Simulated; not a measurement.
The numbers below are computed, except where a source is named.
All-electron atom: the thorium ion Th+ in [Rn] 6d2 7s1 (not the ground configuration). Code: a radial shooting solver on a logarithmic mesh with Libxc functionals. Model: scalar-relativistic Kohn-Sham, SCAN, spin-polarised, spherical densities, finite nucleus; open shells are filled with parallel spins first (spin-orbit coupling, left out, can overturn this in heavy ions); meta-GGA in the generalised Kohn-Sham scheme; Fermi nuclear charge, rms radius 5.7848 fm.

Radial electron density D(r) = 4 pi r^2 rho(r):

```
   r/bohr * D(r) (the largest magnitude, 175, reaches the edge; | marks zero)
 0.002706 |                   *
 0.003176 |                       *
 0.003727 |                          *
 0.004338 |                              *
 0.005091 |                                 *
 0.005974 |                                    *
 0.006955 |                                      *
 0.008162 |                                       *
 0.009578 |                                        *
  0.01124 |                                       *
  0.01309 |                                     *
  0.01536 |                                   *
  0.01802 |                                   *
  0.02098 |                                    *
  0.02462 |                                       *
  0.02889 |                                            *
   0.0339 |                                                  *
  0.03947 |                                                     *
  0.04632 |                                                      *
  0.05435 |                                                   *
  0.06327 |                                              *
  0.07425 |                                           *
  0.08714 |                                            *
   0.1023 |                                                 *
    0.119 |                                                    *
   0.1397 |                                                 *
   0.1639 |                                         *
   0.1908 |                                 *
    0.224 |                               *
   0.2628 |                                  *
   0.3084 |                                     *
   0.3591 |                                 *
   0.4214 |                        *
   0.4945 |                *
   0.5756 |            *
   0.6755 |           *
   0.7927 |         *
   0.9303 |       *
    1.083 |    *
    1.271 |   *
    1.491 |  *
    1.736 | *
    2.038 | *
    2.391 |*
    2.806 |*
    3.267 *
    3.833 *
    4.498 *
    5.237 *
    6.146 *
    7.212 *
    8.463 *
    9.853 *
```

D(r) has 4 maxima, at r = 0.00898, 0.0438, 0.122, 0.304 bohr, and minima at 0.0179, 0.0773, 0.215 bohr, inside which lie 1.85, 10.88, 30.00 electrons.

Cost: the calculation behind this needed 0.45 s (wall time) on one thread of Arm Neoverse N1. The host was shared with other jobs, which can slow a run.
